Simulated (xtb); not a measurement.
xtb input (GFN1-xTB):

```bash
xtb mol.xyz --gfn 1 --sp --chrg -1 --uhf 1
```
mol.xyz:
```
2

Al    -0.00000000    -0.00000000    -0.12227900
H      0.00000000     0.00000000     1.58962694
```

Output:

```
-----------------------------------------------------------
     |                   =====================                   |
     |                           x T B                           |
     |                   =====================                   |
     |                         S. Grimme                         |
     |          Mulliken Center for Theoretical Chemistry        |
     |                    University of Bonn                     |
      -----------------------------------------------------------

   xtb is free software: you can redistribute it and/or modify it under
   the terms of the GNU Lesser General Public License as published by
   the Free Software Foundation, either version 3 of the License, or
   (at your option) any later version.

   xtb is distributed in the hope that it will be useful,
   but WITHOUT ANY WARRANTY; without even the implied warranty of
   MERCHANTABILITY or FITNESS FOR A PARTICULAR PURPOSE.  See the
   GNU Lesser General Public License for more details.

   Cite this work as:
   * C. Bannwarth, E. Caldeweyher, S. Ehlert, A. Hansen, P. Pracht,
     J. Seibert, S. Spicher, S. Grimme, WIREs Comput. Mol. Sci., 2020, 11,
     e01493. DOI: 10.1002/wcms.1493

   for GFN2-xTB:
   * C. Bannwarth, S. Ehlert and S. Grimme., J. Chem. Theory Comput., 2019,
     15, 1652-1671. DOI: 10.1021/acs.jctc.8b01176
   for GFN1-xTB:
   * S. Grimme, C. Bannwarth, P. Shushkov, J. Chem. Theory Comput., 2017,
     13, 1989-2009. DOI: 10.1021/acs.jctc.7b00118
   for GFN0-xTB:
   * P. Pracht, E. Caldeweyher, S. Ehlert, S. Grimme, ChemRxiv, 2019, preprint.
     DOI: 10.26434/chemrxiv.8326202.v1
   for GFN-FF:
   * S. Spicher and S. Grimme, Angew. Chem. Int. Ed., 2020, 59, 15665-15673.
     DOI: 10.1002/anie.202004239

   for ALPB and GBSA implicit solvation:
   * S. Ehlert, M. Stahn, S. Spicher, S. Grimme, J. Chem. Theory Comput.,
     2021, 17, 4250-4261. DOI: 10.1021/acs.jctc.1c00471

   for ddCOSMO and CPCM-X implicit solvation:
   * M. Stahn, S. Ehlert, S. Grimme, J. Phys. Chem. A,
     2023, XX, XXXX-XXXX. DOI: 10.1021/acs.jpca.3c04382

   for DFT-D4:
   * E. Caldeweyher, C. Bannwarth and S. Grimme, J. Chem. Phys., 2017,
     147, 034112. DOI: 10.1063/1.4993215
   * E. Caldeweyher, S. Ehlert, A. Hansen, H. Neugebauer, S. Spicher,
     C. Bannwarth and S. Grimme, J. Chem. Phys., 2019, 150, 154122.
     DOI: 10.1063/1.5090222
   * E. Caldeweyher, J.-M. Mewes, S. Ehlert and S. Grimme, Phys. Chem. Chem. Phys.
     2020, 22, 8499-8512. DOI: 10.1039/D0CP00502A

   for sTDA-xTB:
   * S. Grimme and C. Bannwarth, J. Chem. Phys., 2016, 145, 054103.
     DOI: 10.1063/1.4959605

   in the mass-spec context:
   * V. Asgeirsson, C. Bauer and S. Grimme, Chem. Sci., 2017, 8, 4879.
     DOI: 10.1039/c7sc00601b
   * J. Koopman and S. Grimme, ACS Omega 2019, 4, 12, 15120-15133.
     DOI: 10.1021/acsomega.9b02011

   for metadynamics refer to:
   * S. Grimme, J. Chem. Theory Comput., 2019, 155, 2847-2862
     DOI: 10.1021/acs.jctc.9b00143

   for SPH calculations refer to:
   * S. Spicher and S. Grimme, J. Chem. Theory Comput., 2021, 17, 1701-1714
     DOI: 10.1021/acs.jctc.0c01306

   for ONIOM refer to:
   * C. Plett, A. Katbashev, S. Ehlert, S. Grimme, M. Bursch,
     Phys. Chem. Chem. Phys., 2023, 25, 17860-17868. DOI: 10.1039/D3CP02178E

   for DIPRO refer to:
   * J. Kohn, N. Gildemeister, S. Grimme, D. Fazzi, A. Hansen,
     J. Chem. Phys., 2023, just accepted.

   for PTB refer to:
   * S. Grimme, M. Mueller, A. Hansen, J. Chem. Phys., 2023, 158, 124111.
     DOI: 10.1063/5.0137838

   with help from (in alphabetical order)
   P. Atkinson, C. Bannwarth, F. Bohle, G. Brandenburg, E. Caldeweyher
   M. Checinski, S. Dohm, S. Ehlert, S. Ehrlich, I. Gerasimov, C. Hölzer
   A. Katbashev, J. Kohn, J. Koopman, C. Lavigne, S. Lehtola, F. März, M. Müller,
   F. Musil, H. Neugebauer, J. Pisarek, C. Plett, P. Pracht, F. Pultar,
   J. Seibert, P. Shushkov, S. Spicher, M. Stahn, M. Steiner, T. Strunk,
   J. Stückrath, T. Rose, and J. Unsleber

   ID    Z sym.   atoms
    1   13 Al     1
    2    1 H      2

           -------------------------------------------------
          |                Calculation Setup                |
           -------------------------------------------------

           -------------------------------------------------
          |                 G F N 1 - x T B                 |
           -------------------------------------------------

        Reference                      10.1021/acs.jctc.7b00118
      * Hamiltonian:
        H0-scaling (s, p, d)           1.850000    2.250000    2.000000
        zeta-weighting                 0.000000
      * Dispersion:
        s8                             2.400000
        a1                             0.630000
        a2                             5.000000
        s9                             0.000000
      * Repulsion:
        kExp                           1.500000
        rExp                           1.000000
      * Coulomb:
        alpha                          2.000000
        third order                    atomic
        anisotropic                    false
      * Halogen bond correction:
        rad-scale                      1.300000
        damping                        0.440000

          ...................................................
          :                      SETUP                      :
          :.................................................:
          :  # basis functions                  12          :
          :  # atomic orbitals                  11          :
          :  # shells                            5          :
          :  # electrons                         5          :
          :  # halogen bonds                     0          :
          :  max. iterations                   250          :
          :  Hamiltonian                  GFN1-xTB          :
          :  restarted?                      false          :
          :  GBSA solvation                  false          :
          :  PC potential                    false          :
          :  electronic temp.          300.0000000     K    :
          :  accuracy                    1.0000000          :
          :  -> integral cutoff          0.2500000E+02      :
          :  -> integral neglect         0.1000000E-07      :
          :  -> SCF convergence          0.1000000E-05 Eh   :
          :  -> wf. convergence          0.2000000E-04 e    :
          :  Broyden damping             0.4000000          :
          :  net charge                         -1          :
          :  unpaired electrons                  1          :
          ...................................................

 iter      E             dE          RMSdq      gap      omega  full diag
   1     -1.8215703 -0.182157E+01  0.492E+00    0.00       0.0  T
   2     -1.8216052 -0.348954E-04  0.292E+00    0.00       1.0  T
   3     -1.8216173 -0.121145E-04  0.612E-02    0.00       1.2  T
   4     -1.8216176 -0.230817E-06  0.137E-02    0.00       5.2  T
   5     -1.8216176 -0.135823E-07  0.357E-05    0.00    1980.7  T
   6     -1.8216176 -0.270894E-13  0.165E-05    0.00    4275.9  T

   *** convergence criteria satisfied after 6 iterations ***

         #    Occupation            Energy/Eh            Energy/eV
      -------------------------------------------------------------
         1        2.0000           -0.3262380              -8.8774
         2        2.0000           -0.1860937              -5.0639
         3        0.5000            0.0323795               0.8811 (HOMO)
         4        0.5000            0.0323795               0.8811 (LUMO)
         5                          0.0755068               2.0546
         6                          0.0892621               2.4289
         7                          0.0892621               2.4289
         8                          0.0892621               2.4289
       ...                                ...                  ...
        11                          0.7670833              20.8734
      -------------------------------------------------------------
                  HL-Gap            0.0000000 Eh            0.0000 eV
             Fermi-level           -0.0222388 Eh           -0.6051 eV

 SCC (total)                   0 d,  0 h,  0 min,  0.002 sec
 SCC setup                      ...        0 min,  0.000 sec (  5.496%)
 Dispersion                     ...        0 min,  0.000 sec (  3.215%)
 classical contributions        ...        0 min,  0.000 sec (  1.642%)
 integral evaluation            ...        0 min,  0.000 sec ( 19.976%)
 iterations                     ...        0 min,  0.001 sec ( 48.796%)
 molecular gradient             ...        0 min,  0.000 sec ( 10.591%)
 printout                       ...        0 min,  0.000 sec (  9.424%)

         :::::::::::::::::::::::::::::::::::::::::::::::::::::
         ::                     SUMMARY                     ::
         :::::::::::::::::::::::::::::::::::::::::::::::::::::
         :: total energy              -1.820439204730 Eh    ::
         :: gradient norm              0.028627969524 Eh/a0 ::
         :: HOMO-LUMO gap              0.000000000000 eV    ::
         ::.................................................::
         :: SCC energy                -1.821617569699 Eh    ::
         :: -> electrostatic           0.102126753321 Eh    ::
         :: repulsion energy           0.001344725736 Eh    ::
         :: dispersion energy         -0.000166360767 Eh    ::
         :: halogen bond corr.         0.000000000000 Eh    ::
         :: add. restraining           0.000000000000 Eh    ::
         :: total charge              -1.000000000000 e     ::
         :::::::::::::::::::::::::::::::::::::::::::::::::::::

           -------------------------------------------------
          |                Property Printout                |
           -------------------------------------------------

    * Orbital Energies and Occupations

         #    Occupation            Energy/Eh            Energy/eV
      -------------------------------------------------------------
         1        2.0000           -0.3262380              -8.8774
         2        2.0000           -0.1860937              -5.0639
         3        0.5000            0.0323795               0.8811 (HOMO)
         4        0.5000            0.0323795               0.8811 (LUMO)
         5                          0.0755068               2.0546
         6                          0.0892621               2.4289
         7                          0.0892621               2.4289
         8                          0.0892621               2.4289
         9                          0.0892621               2.4289
        10                          0.2089590               5.6861
        11                          0.7670833              20.8734
      -------------------------------------------------------------
                  HL-Gap            0.0000000 Eh            0.0000 eV
             Fermi-level           -0.0222388 Eh           -0.6051 eV

  Mulliken/CM5 charges         n(s)   n(p)   n(d)
     1Al   -0.76599 -0.81969   1.969  1.690  0.107
     2H    -0.23401 -0.18031   1.234  0.000  0.000

Wiberg/Mayer (AO) data.
largest (>0.10) Wiberg bond orders for each atom

 ---------------------------------------------------------------------------
     #   Z sym  total        # sym  WBO       # sym  WBO       # sym  WBO
 ---------------------------------------------------------------------------
     1  13 Al   0.941 --     2 H    0.941
     2   1 H    0.941 --     1 Al   0.941
 ---------------------------------------------------------------------------

Topologies differ in total number of bonds
Writing topology from bond orders to xtbtopo.mol

 dipole moment from electron density (au)
     X       Y       Z
  -0.0000   0.0000  -0.9525  total (Debye):    2.421
Note: The following floating-point exceptions are signalling: IEEE_DENORMAL
normal termination of xtb

           -------------------------------------------------
          | TOTAL ENERGY               -1.820439204730 Eh   |
          | GRADIENT NORM               0.028627969524 Eh/α |
          | HOMO-LUMO GAP               0.000000000000 eV   |
           -------------------------------------------------

------------------------------------------------------------------------
------------------------------------------------------------------------
 total:
 SCF:
```
